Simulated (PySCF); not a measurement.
**Solvent effects on NMR parameters**

Molfile (atoms numbered from 1):
```
C5H12Si
     RDKit          3D

 18 18  0  0  0  0  0  0  0  0999 V2000
    2.2968   -0.8311    0.0092 C   0  0  0  0  0  0  0  0  0  0  0  0
    1.1777    0.0626   -0.4754 C   0  0  1  0  0  0  0  0  0  0  0  0
   -0.1502   -0.5698   -0.9402 C   0  0  0  0  0  0  0  0  0  0  0  0
   -0.9064    0.6120   -0.2827 C   0  0  1  0  0  0  0  0  0  0  0  0
   -2.5302    0.2827    0.6086 Si  0  0  0  0  0  4  0  0  0  0  0  0
    0.3728    0.8929    0.5457 C   0  0  0  0  0  0  0  0  0  0  0  0
    3.1333   -0.2415    0.4170 H   0  0  0  0  0  0  0  0  0  0  0  0
    2.6948   -1.4540   -0.8079 H   0  0  0  0  0  0  0  0  0  0  0  0
    1.9439   -1.5076    0.8048 H   0  0  0  0  0  0  0  0  0  0  0  0
    1.5497    0.7353   -1.2676 H   0  0  0  0  0  0  0  0  0  0  0  0
   -0.3380   -1.5218   -0.4142 H   0  0  0  0  0  0  0  0  0  0  0  0
   -0.2982   -0.7379   -2.0179 H   0  0  0  0  0  0  0  0  0  0  0  0
   -1.0567    1.4172   -1.0217 H   0  0  0  0  0  0  0  0  0  0  0  0
   -3.0127    1.5035    1.3286 H   0  0  0  0  0  0  0  0  0  0  0  0
   -2.3320   -0.8103    1.6137 H   0  0  0  0  0  0  0  0  0  0  0  0
   -3.5949   -0.1489   -0.3517 H   0  0  0  0  0  0  0  0  0  0  0  0
    0.3459    0.3923    1.5290 H   0  0  0  0  0  0  0  0  0  0  0  0
    0.6601    1.9437    0.7034 H   0  0  0  0  0  0  0  0  0  0  0  0
  1  2  1  0
  2  3  1  0
  3  4  1  0
  4  5  1  0
  4  6  1  0
  6  2  1  0
  1  7  1  0
  1  8  1  0
  1  9  1  0
  2 10  1  6
  3 11  1  0
  3 12  1  0
  4 13  1  6
  5 14  1  0
  5 15  1  0
  5 16  1  0
  6 17  1  0
  6 18  1  0
M  END
```

GIAO PBE0/pcSseg-1 in PySCF 2.14.0 with density-fitted response routines on one PBE0-D3(BJ)/def2-SVP conformer, non-relativistic, equivalent nuclei averaged. Solvents enter as an IEF-PCM continuum (chloroform with ε = 4.7, water with ε = 78.4) around the gas-phase geometry. Shifts are referred to TMS computed in the same medium.

Gas phase, δ in ppm: C3/C6 35.6, C2 34.9, C1 23.1, C4 12.9, Si5 -60.0, H14/H15/H16 3.81, H10 2.36, H12/H18 2.06, H13 1.58, H11/H17 1.36, H7/H8/H9 1.02. Dipole moment 1.11 D.

(1) How does each δ change in the continuum?

(2) Which of the listed nuclei move most (in ppm), and what does the model miss?

Answers

(1) 
```json
{"atoms": "C3/C6", "environment": "sp3 CH2 in a ring", "Δδ, chloroform": "+0.4", "Δδ, water": "+0.6"}
{"atoms": "C2", "environment": "sp3 CH in a ring", "Δδ, chloroform": "+0.5", "Δδ, water": "+0.7"}
{"atoms": "C1", "environment": "methyl carbon", "Δδ, chloroform": "+0.2", "Δδ, water": "+0.3"}
{"atoms": "C4", "environment": "sp3 CH bonded to Si", "Δδ, chloroform": "+0.4", "Δδ, water": "+0.5"}
{"atoms": "Si5", "environment": "silicon bonded to C, 3 H", "Δδ, chloroform": "-0.1", "Δδ, water": "-0.2"}
{"atoms": "H14/H15/H16", "environment": "hydrogen on a silicon bonded to C", "Δδ, chloroform": "-0.08", "Δδ, water": "-0.11"}
{"atoms": "H10", "environment": "hydrogen on an sp3 CH in a ring", "Δδ, chloroform": "+0.04", "Δδ, water": "+0.06"}
{"atoms": "H12/H18", "environment": "hydrogen on an sp3 CH2 in a ring", "Δδ, chloroform": "+0.01", "Δδ, water": "+0.01"}
{"atoms": "H13", "environment": "hydrogen on an sp3 CH bonded to Si", "Δδ, chloroform": "+0.10", "Δδ, water": "+0.15"}
{"atoms": "H11/H17", "environment": "hydrogen on an sp3 CH2 in a ring", "Δδ, chloroform": "+0.03", "Δδ, water": "+0.05"}
{"atoms": "H7/H8/H9", "environment": "hydrogen on a methyl carbon", "Δδ, chloroform": "0.00", "Δδ, water": "-0.01"}
```

Changes are relative to the gas phase. The dipole moment becomes 1.28 D in chloroform, 1.34 D in water.

(2) C2 (sp3 CH in a ring, +0.7 ppm) in water. A continuum only polarises the solute; specific hydrogen bonds, the anisotropy of aromatic solvents and changes of geometry or conformer are outside it.

Time and hardware: 3 timed runs behind this (PBE0/pcSseg-1 NMR shielding; inputs of 18 atoms) took 21 to 22 s of wall time each, on one thread of Arm Neoverse V1. The hosts were shared, so the times are rough.
